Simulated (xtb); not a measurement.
H$_{2}$B$_{3}$O$_{3}$, charge +1, singlet, at a GFN2-xTB geometry (a state made from the parent by changing its charge), atoms displaced at random by about 0.05 Å a coordinate; xtb 6.7.1 with GFN2-xTB with ALPB(benzene).

Here is a job for xtb.
```
$ xtb mol.xyz --gfn 2 --chrg 1 --opt --alpb benzene --json

# file mol.xyz
8

B      0.81450632     0.88198320    -0.36294553
O      1.38551502    -0.11148393    -0.05546411
B      0.61039269    -1.15641064     0.32613581
O     -0.72192121    -0.97795458     0.33662114
B     -1.30274408     0.15915530     0.02510129
O     -0.43551328     1.28578643    -0.33005904
H      1.10463254    -2.07601306     0.58610510
H     -2.58183479     0.47735124     0.13200218
```

What the program printed (banner, timings and long lists left out):

```
   ID    Z sym.   atoms
    1    5 B      1, 3, 5
    2    8 O      2, 4, 6
    3    1 H      7, 8

           -------------------------------------------------
          |                Calculation Setup                |
           -------------------------------------------------

molecular fragmentation (1/2 indicates fragments):
11111121
# atoms in fragment 1/2:     7     1
 fragment masses (1/2) :       81.44        1.01
CMA distance (Bohr)    :   4.607
constraining FC (au)   :  0.0500

           -------------------------------------------------
          |                 G F N 2 - x T B                 |
           -------------------------------------------------

      * Solvation model:               ALPB
        Solvent                        benzene
        Parameter file                 internal GFN2-xTB/ALPB
        Dielectric constant                7.0000E+00
        Reference state                gsolv [1 M gas/solution]
        Free energy shift                  4.6744E-03 Eh       2.9333E+00 kcal/mol
        Temperature                        2.9815E+02 K
        Density                            8.6700E-01 kg/L
        Solvent mass                       7.8110E+01 g/mol
        Interaction kernel             P16
        Born radius scaling (c1)           1.6914E+00
        Born radii integrator          GBOBC
        Born offset                        0.0000E+00 a0       0.0000E+00 AA
        H-bond correction              false
        Ion screening                  false
        Surface tension                    1.0000E-05 Eh       1.5569E+01 dyn/cm
        Grid points                               230 per atom

          ...................................................
          :                      SETUP                      :
          :.................................................:
          :  # basis functions                  26          :
          :  # atomic orbitals                  26          :
          :  # shells                           14          :
          :  # electrons                        28          :
          :  max. iterations                   250          :
          :  Hamiltonian                  GFN2-xTB          :
          :  restarted?                      false          :
          :  GBSA solvation                   true          :
          :  PC potential                    false          :
          :  electronic temp.          300.0000000     K    :
[...]
         :: total energy             -16.717703248581 Eh    ::
 * total energy  :   -16.7177032 Eh     change       -0.7121770E-10 Eh
 * total energy  :   -16.7424559 Eh     change       -0.2475264E-01 Eh
 * total energy  :   -16.7453261 Eh     change       -0.2870219E-02 Eh
 * total energy  :   -16.7461843 Eh     change       -0.8582032E-03 Eh
 * total energy  :   -16.7465441 Eh     change       -0.3597932E-03 Eh
 * total energy  :   -16.7467284 Eh     change       -0.1843227E-03 Eh
 * total energy  :   -16.7468751 Eh     change       -0.1466298E-03 Eh
 * total energy  :   -16.7468960 Eh     change       -0.2091624E-04 Eh
 * total energy  :   -16.7469121 Eh     change       -0.1607880E-04 Eh
 * total energy  :   -16.7469163 Eh     change       -0.4288715E-05 Eh
   *** GEOMETRY OPTIMIZATION CONVERGED AFTER 10 ITERATIONS ***
         :: total energy             -16.746916340201 Eh    ::
[...]

     #   Z          covCN         q      C6AA      α(0)
     1   5 B        1.947     0.568    28.562    11.242
     2   8 O        1.571    -0.194    17.305     5.613
     3   5 B        2.731     0.423    15.494     6.593
     4   8 O        1.577    -0.212    17.590     5.659
     5   5 B        2.731     0.423    15.495     6.594
     6   8 O        1.571    -0.194    17.309     5.614
     7   1 H        0.941     0.094     1.841     2.121
     8   1 H        0.941     0.094     1.840     2.121

 Mol. C6AA /au·bohr⁶  :        792.053476
 Mol. C8AA /au·bohr⁸  :      21751.593749
 Mol. α(0) /au        :         45.556757

Wiberg/Mayer (AO) data.
largest (>0.10) Wiberg bond orders for each atom

 ---------------------------------------------------------------------------
     #   Z sym  total        # sym  WBO       # sym  WBO       # sym  WBO
 ---------------------------------------------------------------------------
     1   5 B    3.325 --     6 O    1.571     2 O    1.570
     2   8 O    2.571 --     1 B    1.570     3 B    0.856
     3   5 B    3.189 --     4 O    1.249     7 H    0.942     2 O    0.856
     4   8 O    2.605 --     5 B    1.252     3 B    1.249
     5   5 B    3.189 --     4 O    1.252     8 H    0.942     6 O    0.853
     6   8 O    2.570 --     1 B    1.571     5 B    0.853
     7   1 H    0.991 --     3 B    0.942
     8   1 H    0.991 --     5 B    0.942
 ---------------------------------------------------------------------------

Topologies differ in total number of bonds
Writing topology from bond orders to xtbtopo.mol

molecular dipole:
                 x           y           z       tot (Debye)
 q only:       -0.119      -0.172       0.084
   full:        0.366       0.445      -0.153       1.516
molecular quadrupole (traceless):
                xx          xy          yy          xz          yz          zz
 q only:        2.761      -1.912       1.213      -0.040      -1.632      -3.974
  q+dip:        1.767      -0.820       0.947      -0.161      -1.193      -2.714
   full:       -0.069       1.232       0.523      -0.428      -0.465      -0.454

optimized geometry written to: xtbopt.xyz

           -------------------------------------------------
          | TOTAL ENERGY              -16.746916340201 Eh   |
          | GRADIENT NORM               0.000965622670 Eh/α |
          | HOMO-LUMO GAP               4.158916450437 eV   |
           -------------------------------------------------
```
